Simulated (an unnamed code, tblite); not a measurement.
Removing and adding an electron: Cu(IH)(CF3) (C4H4CuF3N2). Total charge 0; singlet. Geometry: PBE-D4/def2-SVP. The unnamed code, gas phase; energy differences of separate SCF runs; the oxidised species was run as a doublet alone; the reduced species was run as a doublet alone.

```csv
atom,x (Å),y (Å),z (Å)
Cu1,-1.064,0.543,0.865
C2,0.295,-0.155,-0.244
N3,0.453,-0.019,-1.595
C4,1.577,-0.671,-2.076
C5,2.169,-1.253,-0.984
N6,1.372,-0.923,0.100
H7,-0.205,0.513,-2.166
H8,1.864,-0.673,-3.132
H9,3.074,-1.862,-0.900
H10,1.547,-1.208,1.064
C11,-2.467,1.269,2.017
F12,-3.613,0.498,2.070
F13,-2.912,2.523,1.642
F14,-2.090,1.418,3.339
```

The xTB rows come from tblite. HOMO above LUMO, or a gap near zero within one spin, warns that the state may not be the lowest or that an electron is smeared out.

| level | −HOMO (eV) | vertical IE (eV) | −LUMO (eV) | vertical EA (eV) | HOMO–LUMO gap (eV) | IE − EA (eV) | remarks |
| --- | --- | --- | --- | --- | --- | --- | --- |
| GFN1-xTB | 10.57 | 13.42 | 8.37 | 5.30 | 2.20 | 8.12 | – |
| GFN2-xTB | 9.40 | 12.68 | 7.44 | 4.07 | 1.96 | 8.61 | – |
| PBE-D4/def2-SVP | 4.41 | – | 1.58 | -1.21 | 2.83 | – | HOMO above zero (-1 doublet), gap within one spin near zero (-1 doublet) |
| PBE-D4/def2-TZVP | 4.84 | 7.93 | 1.83 | – | 3.01 | – | gap within one spin near zero (+1 doublet) |
| BLYP-D4/def2-TZVP | 4.78 | 7.92 | 1.71 | – | 3.07 | – | gap within one spin near zero (+1 doublet) |
| PBE0-D4/def2-SVP | 5.74 | – | 0.69 | -1.20 | 5.05 | – | HOMO above zero (-1 doublet) |
| PBE0-D4/def2-TZVP | 6.07 | 8.06 | 0.89 | – | 5.18 | – | – |

   A HOMO above zero means that the electron is unbound at that level or that self-interaction error raises the level; the energy of removing that electron tells which. Raw xTB energy differences between charge states are shifted by several eV; the methods need an empirical correction for them. Sets without diffuse functions give affinities that are too small. A negative affinity means that the extra electron isn't bound; its size then hangs on the basis.

Time and hardware: timed runs behind this (inputs of 14 atoms), on Arm Neoverse V1. Of these: PBE0-D4/def2-SVP single point in the unnamed code (2 runs), 4.2 to 16 s each on 4 threads; PBE-D4/def2-TZVP single point in the unnamed code (2 runs), 6.5 to 15 s each on 4 threads; PBE0-D4/def2-TZVP single point in the unnamed code (2 runs), 21 to 30 s each on 4 threads. The hosts were shared, so the times are rough. The unnamed code was a development build.
